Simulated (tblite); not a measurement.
H4Al2Br2O4, singlet, geometry from GFN2-xTB (such geometries of metal compounds can be far from the true shape); GFN1-xTB in tblite 0.6.0.

Input for tblite:
```
$ tblite run mol.xyz --method gfn1 --charge 0 --spin 0 --grad --json tblite.json --no-restart

# file mol.xyz
12

Al     1.54394372    -0.03427294    -0.01592846
Al    -1.54387121     0.03434458     0.02174116
Br     0.04095161     1.85805360    -0.02771576
O      2.20325404    -0.02996790     1.48059210
H      2.62678664    -0.02870655     2.32255246
O      2.18066230    -0.06729671    -1.52177777
H      2.58767672    -0.08698611    -2.37161633
Br    -0.04105901    -1.85815971     0.01910545
O     -2.16565348     0.06711810     1.53389034
H     -2.56805634     0.08673342     2.38592666
O     -2.21795618     0.03044952    -1.46811707
H     -2.64604411     0.02931780    -2.30776785
```

Problem. Write the output that tblite gives for this input, abridged.

Solution. 
```
xTB calculator
 | screened Coulomb repulsion
 | Coulomb electrostatics
 |  * isotropic Klopman-Ohno-Mataga-Nishimoto electrostatics
 |  * onsite third-order electrostatics
 | DFT-D3(BJ) dispersion correction

halogen bonding energy   -9.5109464120151E-05 Eh
repulsion energy          1.7343192381449E-01 Eh
dispersion energy        -6.1145331174924E-03 Eh
number of electrons       4.8000000000000E+01 e
integral cutoff           4.0000000000000E+01 bohr

------------------------------------------------------------
  cycle        total energy    energy error   density error
------------------------------------------------------------
      1     -31.26222317626  -3.1429445E+01   7.2727339E-01
      2     -31.66159902062  -3.9937584E-01   3.4660628E-01
      3     -31.67803859260  -1.6439572E-02   1.0693686E-01
      4     -31.67658595909   1.4526335E-03   5.8107951E-02
      5     -31.68795266810  -1.1366709E-02   2.2757901E-02
      6     -31.68728139650   6.7127161E-04   2.4453655E-02
      7     -31.68988967825  -2.6082817E-03   2.0706178E-03
      8     -31.68990567956  -1.6001316E-05   7.9550698E-04
      9     -31.68990834589  -2.6663311E-06   1.1780409E-04
     10     -31.68990840593  -6.0034292E-08   2.7947551E-06
------------------------------------------------------------

electronic energy        -3.1857130687161E+01 Eh
total energy             -3.1689908405928E+01 Eh

Post processing:
 | Mayer-Wiberg bond orders

[Info] Tight-binding results written to 'tblite.txt'
[Info] JSON dump of results written to 'tblite.json'
```
